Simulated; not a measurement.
Reaction (formal exchange of groups at a C–N bond): `NC[SiH2]F` + `O=CO` → `O=C(O)C[SiH2]F` + NH₃

Calculated with an electronic-structure code (gas phase, PBE0-D4/def2-TZVP geometries, no zero-point term in ΔE). CCSD(T)/CBS adds triple-zeta CCSD(T) − MP2 to the extrapolated MP2 energy (def2 sets, frozen cores). This one scheme is used for every species. Functionals use def2-TZVPP. Each species was taken in one conformer, which may not be the lowest.

```json
{"level": "r2SCAN", "ΔE (kJ/mol)": "-81.7"}
{"level": "MP2/def2-QZVPP", "ΔE (kJ/mol)": "-83.5"}
{"level": "MP2/CBS(def2)", "ΔE (kJ/mol)": "-84.2"}
{"level": "CCSD/CBS(def2)", "ΔE (kJ/mol)": "-80.7"}
```

Problem. What does CCSD(T)/CBS give? (Best estimate.)

Solution. The program gave: -81.7 kJ/mol. The listed levels differ from it by 0.0, -1.8, -2.5, 1.0 kJ/mol.

Largest T1 diagnostic among the species: 0.016.

The D4 term adds −4.1 kJ/mol with B3LYP and −2.3 kJ/mol with PBE0; it sums over pairs of atoms, weighted by their polarisabilities, and B3LYP, whose exchange is more repulsive, gets the larger term. From PBE to PBE0 (25 % exact exchange), in def2-TZVPP and without D4, ΔE moves by −4.0 kJ/mol. In def2-TZVPP, CCSD(T) changes the Hartree–Fock value by −5.7 kJ/mol (the triples alone add −1.0 kJ/mol) and MP2 changes it by −8.2 kJ/mol.

B3LYP here is the variant with VWN-RPA as its local correlation; programs differ in this.

CCSD(T)/CBS has its own doubt, a few kJ/mol and more with outer-core shells, so smaller differences from it don't rank the levels.

Wall-clock times of runs on species here (4 to 11 atoms): PBE0-D4/def2-TZVPP single point (4 runs), 0.46 to 6 s each on 2 to 4 threads; CCSD(T)/def2-QZVPP single point (2 runs), 10 s to 8 min each on 2 threads. They ran on various AMD EPYC and Arm Neoverse processors. The hosts were shared, so the times are rough. The program was a development build.
